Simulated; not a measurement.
Harmonic frequencies (cm⁻¹) at PBE0-D4/def2-TZVP from the program: 74, 109, 203, 330, 379, 514, 661, 706, 825, 1097, 1139, 1160, 1401, 1459, 1485, 1512, 2161, 3025, 3084, 3128, 3617.

Each molecule was computed in one conformer, which needn't be the lowest.

Q: Which molecule is it?
A. `CN[SiH]Cl`•
B. `C[N][SiH2]Cl`•
C. `C[Si](N)Cl`•
D. `C[Si](N)F`•

A: A.

Wall-clock times of runs on species here: PBE0-D4/def2-TZVP vibrational analysis (4 runs), 80 s to 2.8 min each. They ran on 2 to 4 threads of various AMD EPYC and Arm Neoverse processors. Shared hosts; development build.
